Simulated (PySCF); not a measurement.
Ligands exchanged one at a time, In OCH3-N(CH3)2. Gas-phase values, no solvent. One relaxed conformer stands for each flexible species; it need not be the lowest. Strings in code marks are SMILES.

The T1 excitation (TDA) from two functionals at the same geometries (PBE0-D4/def2-SVP), both in PySCF: PBE-D3(BJ)/def2-TZVP and PBE0-D4/def2-TZVP. Excitations are Tamm–Dancoff values on a coarser integration grid. The basis has no diffuse functions, so Rydberg states are missing or too high.

```tsv
species	PBE0-D4/def2-TZVP (eV)
0 of 3 OCH3 replaced by N(CH3)2 (`C[O][In]([O]C)[O]C`)	3.80
1 of 3 OCH3 replaced by N(CH3)2 (`[In]([O]C)([O]C)[N](C)C`)	2.98
2 of 3 OCH3 replaced by N(CH3)2	3.01
3 of 3 OCH3 replaced by N(CH3)2 (`C[N](C)[In]([N](C)C)[N](C)C`)	3.25
```

**Question.** What does PBE-D3(BJ)/def2-TZVP give for each?

**Answer.** 
- 0 of 3 OCH3 replaced by N(CH3)2 (`C[O][In]([O]C)[O]C`): 3.03
- 1 of 3 OCH3 replaced by N(CH3)2 (`[In]([O]C)([O]C)[N](C)C`): 2.35
- 2 of 3 OCH3 replaced by N(CH3)2: 2.41
- 3 of 3 OCH3 replaced by N(CH3)2 (`C[N](C)[In]([N](C)C)[N](C)C`): 2.62
Over these rows, drawn at random from the members with no instability flagged (it was tested for open shells, ions and some series alone), PBE minus PBE0-D4: mean -0.66 eV, from -0.77 eV to -0.61 eV.
